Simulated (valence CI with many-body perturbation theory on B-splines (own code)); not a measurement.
The numbers below are computed, except where a source is named.
# Lr XXXIII: what the settings do

Level of theory: relativistic CI+MBPT: three valence electrons over a frozen Dirac-Fock core [Xe] 4f14, radial functions for each j: 6 s, 6 p, 5 d, 5 f, 1 g, with the one-electron correlation potential Σ1 (screened to all orders), the two-electron term Σ2, the three-electron term Σ3, Breit, model QED; selected single and double excitations, second order for the rest, scaled by the run's own slope (own B-spline code, finite nucleus).

No measured spectrum was set against this ion. As an estimate, large intervals hold to a few tenths of a per cent, small ones and those within an open d or f shell to about a per cent. Only levels of the ground parity were solved; by the run's estimate the other parity begins above the list, which can be wrong where configurations are misplaced.

The reference run has the lowest level (5d3/2^3) J=3/2 and an ionisation energy of 1022.57 eV. Its largest variational space holds 2297 state functions.

Levels are named by their leading jj configuration (3d3/2^4 stands for four electrons in 3d with j = 3/2), which in mixed levels can hold well under half, so a name can repeat and another be missing. Letters in brackets count levels of one name in rising energy.

Changed runs:
A. Breit term on → off
B. Breit term on → off; QED terms on → off
C. hole-hole ladder in Σ2 on → off
D. start configuration 5d3 → 6d3 (bad on purpose)

Excitation energies of the reference run in cm⁻¹, and shifts in cm⁻¹:

```
                    Level  Reference      A      B      C
(5d3/2^2 5d5/2) J=5/2 [a]     170661  +2770  +2326  -1174
    (5d3/2^2 5d5/2) J=3/2     182805  +2678  +2238   -531
    (5d3/2^2 5d5/2) J=7/2     194792  +2986  +2537  -1155
    (5d3/2^2 5d5/2) J=1/2     195127  +2729  +2287    +40
    (5d3/2^2 5d5/2) J=9/2     195161  +3058  +2615  -1773
(5d3/2^2 5d5/2) J=5/2 [b]     246479  +2783  +2328  +1101
(5d3/2 5d5/2^2) J=7/2 [a]     361803  +5540  +4655  -1442
    (5d3/2 5d5/2^2) J=9/2     373636  +5751  +4859  -1821
(5d3/2 5d5/2^2) J=3/2 [a]     382250  +5394  +4507   +282
    (5d3/2 5d5/2^2) J=1/2     388828  +5446  +4556   +438
(5d3/2 5d5/2^2) J=5/2 [a]     390380  +5405  +4525   -322
   (5d3/2 5d5/2^2) J=11/2     395190  +5901  +5011  -2246
   Ionisation energy (eV)    1022.57  +0.81  +0.71  -0.25
```

Run D: It gave no result: the start configuration must fill the lowest shells above the core. The program said: "6d is not the lowest shell of its kind above the core".

Cost: 4 of the runs behind this took 39 to 41 s of wall time each, on one thread of Arm Neoverse V2. The hosts were shared with other jobs, which can slow a run.
